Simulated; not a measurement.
`C[CH2][Zn][OH]` + HCl → `C[CH2][Zn][Cl]` + H₂O  (ligand exchange at a Zn–O bond)

Calculated with an electronic-structure code (gas phase, PBE0-D4/def2-TZVP geometries, no zero-point term in ΔE). CCSD(T)/CBS adds triple-zeta CCSD(T) − MP2 to the extrapolated MP2 energy (def2 sets, frozen cores). This one scheme is used for every species. DFT in def2-TZVPP. HSE06 is defined as in plane-wave codes. Scalar relativity is left out up to krypton. One conformer a species, not always the lowest.

Problem. Is it downhill or uphill in electronic energy at CCSD(T)/CBS, and by how much? (Estimate.)

Solution. The program gave: Downhill: ΔE = -101.6 kJ/mol.

Problem. What do these levels give: r2SCAN-D4, B97M-V, r2SCAN0-D4, HSE06-D4, CAM-B3LYP-D4, PBE, revPBE, HF/def2-SVP, CCSD/def2-SVP, MP2/def2-TZVPP, CCSD(T)/def2-TZVPP, MP2/def2-QZVPP? (Best estimate.)

Solution. The program gave: r2SCAN-D4 -98.0, B97M-V -98.5, r2SCAN0-D4 -106.9, HSE06-D4 -104.8, CAM-B3LYP-D4 -96.0, PBE -92.8, revPBE -93.9, HF/def2-SVP -124.2, CCSD/def2-SVP -98.9, MP2/def2-TZVPP -94.8, CCSD(T)/def2-TZVPP -95.7, MP2/def2-QZVPP -97.9 kJ/mol.

Problem. What do rigid-rotor, harmonic-oscillator terms from PBE0-D4/def2-TZVP frequencies (298.15 K, 1 bar) make of the CCSD(T)/CBS value? (Estimate.)

Solution. The program gave: ΔZPE = +8.8 kJ/mol, ΔH = -93.3 kJ/mol, ΔS = -8 J/(mol·K), ΔG = -91.0 kJ/mol. Modes under 50 cm⁻¹ make the entropy rough.

Largest T1 diagnostic among the species: 0.015.

From PBE to PBE0 (25 % exact exchange), in def2-TZVPP and without D4, ΔE moves by −10.9 kJ/mol. In def2-TZVPP, CCSD(T) changes the Hartree–Fock value by +26.2 kJ/mol (the triples alone add +2.8 kJ/mol) and MP2 by +27.2 kJ/mol. At CCSD(T), def2-SVP lies +4.6 kJ/mol from the extrapolated value and def2-TZVPP +5.9 kJ/mol.

Wall times of runs on species here (2 to 10 atoms): CCSD(T)/def2-SVP single point (2 runs), 0.1 to 0.15 s each on 2 threads; PBE0-D4/def2-TZVPP single point (4 runs), 0.2 to 3 s each on 2 to 4 threads; r2SCAN0-D4/def2-TZVPP single point (4 runs), 0.4 to 4.2 s each on 2 to 4 threads; PBE0-D4/def2-TZVP vibrational analysis (4 runs), 0.8 s to 2.2 min each on 2 to 4 threads. They ran on Arm Neoverse V2 or Intel Xeon Platinum 8175M (where recorded). Some hosts were shared with other jobs. The program was a development build.
